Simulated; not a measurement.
A rate constant, worked out

An elementary step of SiNH₃Cl₂O, singlet (SiNH₃Cl₂O ([NH2][Si]([OH])([Cl])[Cl]) → SiCl₂O ([O][Si]([Cl])[Cl]) + NH₃ (still joined by a long Si–N bond); Si–N, O–H broken or loosened, N–H formed or tightened). The start structure is the reactant molecule, and the electronic barrier above it is 1.841 eV by CCSD(T) at an estimated basis limit (MP2 extrapolated from triple and quadruple zeta, plus CCSD(T) − MP2 in triple zeta). Basis: def2-TZVPP and def2-QZVPP; cores frozen in the correlated methods. Extrapolation: Hartree–Fock as exp(−7.88 √X), correlation as X^−2.97. Harmonic wavenumbers at PBE0-D4/def2-TZVP, in cm⁻¹:

Start: 146, 188, 223, 262, 277, 291, 380, 433, 502, 586, 821, 861, 902, 979, 1576, 3602, 3699, 3905.

Saddle: 1404i, 161, 182, 243, 269, 361, 431, 579, 596, 757, 829, 852, 1134, 1447, 1551, 2005, 3538, 3637.

**Question.** Work out the transition-state-theory rate constant at 800 K from these numbers alone (harmonic vibrations; rotation, path degeneracy and anharmonicity left out), and the Wigner tunnelling factor. Use 1 cm⁻¹ = 1.2398 × 10⁻⁴ eV and k_B = 8.617 × 10⁻⁵ eV/K.

**Answer.** Zero-point energies, half the sums: start 19633/2 cm⁻¹ = 1.2171 eV; saddle, real modes only, 18572/2 cm⁻¹ = 1.1513 eV.
Barrier with zero-point energy: 1.841 + 1.1513 − 1.2171 = 1.7752 eV.
k_BT = 0.06894 eV, so the barrier is 25.75 k_BT.
Vibrational partition functions from the zero-point level, ln q = −Σ ln(1 − exp(−hν/k_BT)): start 9.871, saddle 7.969.
k = (k_BT/h) exp(ln q‡ − ln q) exp(−E0/k_BT), with log₁₀(k_BT/h in s⁻¹) = 13.22: log₁₀ k = 13.22 + (-1.902 − 25.75)/2.3026 = 1.21, so k ≈ 2 × 10^(1) s⁻¹.
Wigner factor: 1 + (hν‡/k_BT)²/24 = 1 + (2.53)²/24 = 1.27. A change of 1 kcal/mol (0.043 eV) in the barrier would change k by a factor of 1.9 at this temperature.

No T1 diagnostic of these runs exceeds 0.013.

Labels in which every atom is bracketed show which atoms are joined, not bond orders.

For scale, one of the runs: CCSD(T)/def2-TZVPP, 230 basis functions, launched by `dft run in.yaml --threads 4 --pin off --events-out ev --progress --plain --max-ram 9574MiB`. Time: 79 s of wall clock on 4 CPU threads of a Oxide Virtual Turin-like; the host was shared. Peak host memory: 3.7 GiB.
